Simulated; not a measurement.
Relaxation of C₁₂H₁₀N₂Zr⁻, that is ZrCp2(CN)2 with one electron more (charge -1, doublet) with UKS PBE-D4/def2-SVP.

Positions (Å) and forces (eV/Å) at steps 13, 14, 16, 18, 19, 20 of 20:

```xyz
25
step=13 energy=-16840.8406 eV
Zr    0.319    0.007    0.003   -0.024    0.064   -0.097
C    -1.576   -0.124    1.570    0.003   -0.005    0.003
C    -0.832    1.040    1.959   -0.005   -0.008    0.018
C     0.421    0.592    2.486    0.016    0.022   -0.016
C     0.456   -0.826    2.414    0.013   -0.018    0.032
C    -0.774   -1.281    1.850    0.000   -0.011   -0.021
H    -2.597   -0.128    1.172   -0.016   -0.002   -0.005
H    -1.162    2.083    1.885   -0.002    0.012   -0.001
H     1.237    1.238    2.827    0.015    0.008    0.002
H     1.305   -1.461    2.690    0.012   -0.008    0.009
H    -1.048   -2.327    1.667   -0.007   -0.008   -0.004
C    -1.544   -0.294   -1.596    0.065    0.007   -0.038
C    -0.486   -1.161   -2.033    0.000    0.091   -0.016
C     0.591   -0.324   -2.492   -0.072   -0.012    0.028
C     0.193    1.036   -2.350   -0.021   -0.050    0.027
C    -1.120    1.066   -1.790    0.038   -0.047    0.022
H    -2.525   -0.616   -1.220    0.057    0.021   -0.023
H    -0.492   -2.259   -2.032    0.000    0.062    0.004
H     1.568   -0.676   -2.848   -0.063    0.020    0.025
H     0.816    1.913   -2.568   -0.036   -0.055    0.012
H    -1.696    1.970   -1.546    0.043   -0.068   -0.015
C     1.761    1.770    0.062    0.024    0.018    0.025
N     2.443    2.739    0.103   -0.041   -0.045   -0.004
C     1.974   -1.550   -0.079    0.039   -0.018    0.036
N     2.769   -2.427   -0.133   -0.035    0.030   -0.002
25
step=14 energy=-16840.8426 eV
Zr    0.315    0.012    0.001   -0.010    0.030   -0.049
C    -1.575   -0.133    1.571   -0.006    0.006    0.012
C    -0.836    1.032    1.965    0.003   -0.007   -0.014
C     0.422    0.588    2.484   -0.002    0.023    0.018
C     0.460   -0.829    2.413    0.015   -0.022   -0.003
C    -0.769   -1.288    1.846    0.005   -0.015   -0.006
H    -2.597   -0.140    1.175   -0.015   -0.002   -0.002
H    -1.170    2.074    1.895    0.000    0.011   -0.005
H     1.237    1.236    2.823    0.010    0.006    0.007
H     1.311   -1.463    2.687    0.012   -0.006    0.002
H    -1.039   -2.334    1.661   -0.007   -0.007   -0.003
C    -1.549   -0.279   -1.598    0.054    0.000   -0.022
C    -0.501   -1.161   -2.030    0.002    0.078   -0.014
C     0.585   -0.339   -2.493   -0.061   -0.009    0.016
C     0.204    1.025   -2.356   -0.009   -0.037    0.024
C    -1.107    1.074   -1.795    0.020   -0.033    0.003
H    -2.533   -0.588   -1.221    0.043    0.016   -0.014
H    -0.520   -2.258   -2.024    0.000    0.045    0.004
H     1.557   -0.705   -2.846   -0.046    0.016    0.016
H     0.837    1.893   -2.577   -0.027   -0.042    0.010
H    -1.672    1.986   -1.554    0.030   -0.051   -0.015
C     1.749    1.779    0.067    0.012    0.015    0.016
N     2.425    2.751    0.110   -0.023   -0.026   -0.003
C     1.983   -1.532   -0.076    0.043   -0.030    0.019
N     2.784   -2.403   -0.128   -0.042    0.040    0.000
25
step=16 energy=-16840.8464 eV
Zr    0.305    0.030   -0.001    0.014    0.002    0.020
C    -1.575   -0.179    1.578    0.004    0.007   -0.002
C    -0.855    0.995    1.984    0.002   -0.015   -0.008
C     0.415    0.565    2.490   -0.011    0.003    0.012
C     0.478   -0.851    2.398    0.005    0.001   -0.018
C    -0.744   -1.323    1.829   -0.001    0.003    0.009
H    -2.601   -0.200    1.191    0.004   -0.001    0.001
H    -1.209    2.032    1.932    0.005   -0.009   -0.002
H     1.220    1.224    2.835   -0.003   -0.002    0.002
H     1.343   -1.472    2.659   -0.003    0.005   -0.003
H    -0.997   -2.371    1.629   -0.001    0.006    0.001
C    -1.564   -0.203   -1.589    0.028    0.006   -0.016
C    -0.574   -1.158   -2.003    0.008    0.042   -0.011
C     0.554   -0.421   -2.495   -0.035    0.003    0.020
C     0.266    0.967   -2.387   -0.020   -0.027    0.017
C    -1.039    1.115   -1.821    0.014   -0.028   -0.011
H    -2.566   -0.439   -1.208    0.038    0.009   -0.014
H    -0.661   -2.252   -1.966    0.000    0.039    0.000
H     1.500   -0.856   -2.842   -0.034    0.016    0.012
H     0.951    1.787   -2.633   -0.022   -0.032    0.011
H    -1.545    2.067   -1.609    0.019   -0.034   -0.008
C     1.678    1.842    0.089    0.018    0.027   -0.004
N     2.318    2.838    0.143   -0.019   -0.024   -0.001
C     2.033   -1.449   -0.077    0.051   -0.054   -0.011
N     2.867   -2.289   -0.126   -0.059    0.059    0.004
25
step=18 energy=-16840.8471 eV rejected
Zr    0.306    0.034   -0.001   -0.016    0.069    0.034
C    -1.570   -0.208    1.578   -0.007   -0.010   -0.009
C    -0.865    0.972    1.990   -0.003    0.002    0.008
C     0.410    0.555    2.493    0.010   -0.010   -0.005
C     0.493   -0.859    2.390    0.004    0.006    0.017
C    -0.725   -1.342    1.821   -0.004   -0.010   -0.012
H    -2.596   -0.240    1.192    0.003   -0.002    0.001
H    -1.231    2.004    1.944    0.001   -0.002   -0.001
H     1.206    1.221    2.844   -0.005   -0.003   -0.005
H     1.366   -1.470    2.644   -0.003    0.002    0.003
H    -0.966   -2.393    1.613    0.002    0.001    0.003
C    -1.570   -0.153   -1.585   -0.021    0.004    0.007
C    -0.622   -1.152   -1.989    0.001   -0.043   -0.006
C     0.531   -0.471   -2.493    0.031   -0.008    0.001
C     0.303    0.928   -2.399    0.015    0.016   -0.011
C    -0.994    1.138   -1.836   -0.007    0.015    0.015
H    -2.580   -0.343   -1.202    0.016    0.002   -0.007
H    -0.753   -2.240   -1.933   -0.002    0.019   -0.004
H     1.456   -0.949   -2.836   -0.016    0.008    0.006
H     1.023    1.714   -2.657   -0.013   -0.013    0.004
H    -1.460    2.112   -1.639    0.012   -0.017   -0.001
C     1.628    1.884    0.109    0.039    0.035   -0.024
N     2.236    2.900    0.171   -0.036   -0.053    0.000
C     2.063   -1.409   -0.083   -0.008   -0.006   -0.013
N     2.911   -2.234   -0.133    0.008   -0.003    0.001
25
step=19 energy=-16840.8475 eV
Zr    0.304    0.038    0.002    0.008    0.001   -0.014
C    -1.573   -0.203    1.579    0.002    0.004   -0.005
C    -0.867    0.976    1.992    0.000   -0.002    0.001
C     0.408    0.558    2.495   -0.004   -0.003    0.006
C     0.489   -0.856    2.394    0.004    0.005   -0.008
C    -0.728   -1.339    1.823   -0.004   -0.001    0.008
H    -2.599   -0.235    1.193    0.000   -0.001   -0.001
H    -1.232    2.009    1.945   -0.002    0.001    0.000
H     1.205    1.224    2.844   -0.001    0.000    0.000
H     1.360   -1.468    2.651    0.001    0.000   -0.001
H    -0.970   -2.389    1.616    0.001   -0.001    0.002
C    -1.568   -0.165   -1.587    0.000    0.002    0.000
C    -0.608   -1.152   -1.991    0.001   -0.001    0.001
C     0.540   -0.456   -2.490   -0.004    0.003    0.002
C     0.295    0.940   -2.394   -0.005   -0.003    0.001
C    -1.005    1.133   -1.832    0.003   -0.002    0.002
H    -2.575   -0.368   -1.205   -0.004   -0.001    0.001
H    -0.726   -2.241   -1.940   -0.003   -0.003    0.000
H     1.470   -0.923   -2.834    0.004   -0.002   -0.001
H     1.004    1.734   -2.650    0.003    0.003   -0.001
H    -1.482    2.100   -1.632    0.000    0.004    0.000
C     1.648    1.871    0.094    0.001    0.007    0.007
N     2.268    2.879    0.149   -0.003   -0.006   -0.001
C     2.049   -1.419   -0.084   -0.006    0.001    0.001
N     2.892   -2.248   -0.136    0.005   -0.004    0.000
25
step=20 energy=-16840.8476 eV
Zr    0.307    0.042    0.000   -0.016   -0.012    0.024
C    -1.570   -0.220    1.575    0.004    0.001    0.013
C    -0.876    0.965    1.992    0.007   -0.004   -0.003
C     0.402    0.559    2.495   -0.007   -0.001    0.001
C     0.497   -0.854    2.390    0.000    0.004    0.010
C    -0.715   -1.348    1.818    0.001    0.003   -0.018
H    -2.595   -0.261    1.188   -0.001   -0.001    0.002
H    -1.251    1.995    1.947   -0.002    0.003   -0.002
H     1.192    1.232    2.847   -0.001    0.001    0.000
H     1.375   -1.458    2.645    0.001   -0.001    0.001
H    -0.947   -2.400    1.611    0.003   -0.001   -0.001
C    -1.571   -0.143   -1.582    0.029    0.004   -0.015
C    -0.629   -1.149   -1.983    0.000    0.026   -0.003
C     0.528   -0.476   -2.490   -0.022    0.011    0.004
C     0.309    0.924   -2.401   -0.014   -0.014    0.016
C    -0.987    1.144   -1.836    0.009   -0.021   -0.010
H    -2.582   -0.326   -1.199   -0.006   -0.001    0.003
H    -0.767   -2.235   -1.926   -0.001   -0.006    0.001
H     1.449   -0.961   -2.833    0.006   -0.004   -0.002
H     1.031    1.705   -2.663    0.007    0.008    0.000
H    -1.446    2.121   -1.642   -0.002    0.005    0.000
C     1.636    1.885    0.108   -0.003   -0.005   -0.020
N     2.246    2.899    0.169    0.004    0.005    0.002
C     2.057   -1.408   -0.088   -0.017    0.023   -0.003
N     2.905   -2.234   -0.140    0.020   -0.022   -0.001
```

In the def2 sets Zr takes a core potential; there is no spin–orbit coupling. The highest occupied level of the relaxed charge -1 doublet lies above zero (up to 0.55 eV). By energy differences its removal costs 1.78 eV (each at its own geometry, to the charge 0 singlet, at PBE0-D4/def2-TZVP). The relaxation made no stability test and no search for a lower SCF solution. No other spin state of charge -1 was run.

Run time: the PBE-D4/def2-SVP relaxation behind this (25 atoms in its input) took 62 s (wall time) on one NVIDIA H100 GPU, with 2 threads of AMD EPYC 7R13. Launch command: `dft run in.yaml --threads 2 --pin off --events-out ev --progress --plain --max-ram 32768MiB --backend cuda --devices 0, --max-vram 18GiB`. The host and GPU were shared with other jobs. The program was a development build.
